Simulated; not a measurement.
Reactions of C₂H₅ClOSi, SMILES `OC([SiH3])=CCl`.

Computed with an electronic-structure code on PBE0-D4/def2-TZVP structures; ΔE is electronic, products minus reactants. CBS: MP2 limit from def2 TZ/QZ plus the TZ coupled-cluster correction, frozen cores. This one scheme is used for every species. Double bonds are as drawn, so ΔE can hold a change between cis and trans. DFT in def2-TZVPP. def2 core potentials past Kr. For Ga, I, In, Sn outer-core shells are correlated without core-valence functions, which leaves a few kJ/mol of doubt a bond. Scalar relativity is left out up to krypton. One conformer a species, not always the lowest.

```tsv
reaction	CCSD(T)/CBS(def2) (eV)
`O/C([SiH3])=C\Cl` + `CB(O)F` → `CB(F)O[SiH3]` + `O/C=C\Cl`	?
`O/C([SiH3])=C\Cl` + `CB(O)CO` → `O[SiH2]/C(O)=C\Cl` + `CBCO`	?
`O/C([SiH3])=C\Cl` + `C=CI` → `[SiH3]/C=C/I` + `O/C=C\Cl`	-0.06
`O/C([SiH3])=C\Cl` + `CC1CO1` → `[SiH3]C1CO1` + `C/C(O)=C/Cl`	0.06
`O/C([SiH3])=C\Cl` + `N=CO` → `O/C=N/[SiH3]` + `O/C=C\Cl`	-0.48
`O/C([SiH3])=C\Cl` + `CO[SiH2]S` → `CO[SiH2]S[SiH3]` + `O/C=C\Cl`	-0.72
`O/C([SiH3])=C\Cl` + `[OH][SnH2][NH][SiH3]` → `[SiH3][NH][SnH2][SiH3]` + `OC(O)=CCl`	0.58
`O/C([SiH3])=C\Cl` + `[CH3][In]([OH])[F]` → `[CH3][In]([F])[O][SiH3]` + `O/C=C\Cl`	?
`O/C([SiH3])=C\Cl` + H₂ → `[SiH3]/C=C/Cl` + H₂O	-0.87
`O/C([SiH3])=C\Cl` + `[OH][Ga]([OH])[OH]` → `[OH][Ga]([OH])[O][SiH3]` + `O/C=C\Cl`	-1.02
```

(1) Fill in the missing values. (Best estimate.)

Largest T1 diagnostic: 0.016, for `[CH3][In]([OH])[F]`.

Results:

(1) The program gave: `O/C([SiH3])=C\Cl` + `CB(O)F` → `CB(F)O[SiH3]` + `O/C=C\Cl`: -0.88 eV; `O/C([SiH3])=C\Cl` + `CB(O)CO` → `O[SiH2]/C(O)=C\Cl` + `CBCO`: +0.61 eV; `O/C([SiH3])=C\Cl` + `[CH3][In]([OH])[F]` → `[CH3][In]([F])[O][SiH3]` + `O/C=C\Cl`: -1.11 eV.

Wall times of runs on species here (2 to 13 atoms): PBE0-D4/def2-TZVPP single point (26 runs), 0.05 to 9.5 s each on 2 to 4 threads; PBE0-D4/def2-TZVP vibrational analysis (19 runs), 0.15 s to 3.7 min each on 2 to 4 threads, plus one NVIDIA H100 GPU for 2 of the runs. They ran on various AMD EPYC, Arm Neoverse and Intel Xeon processors (where recorded). Some hosts and some GPUs were shared, so the times are rough. The program was a development build.
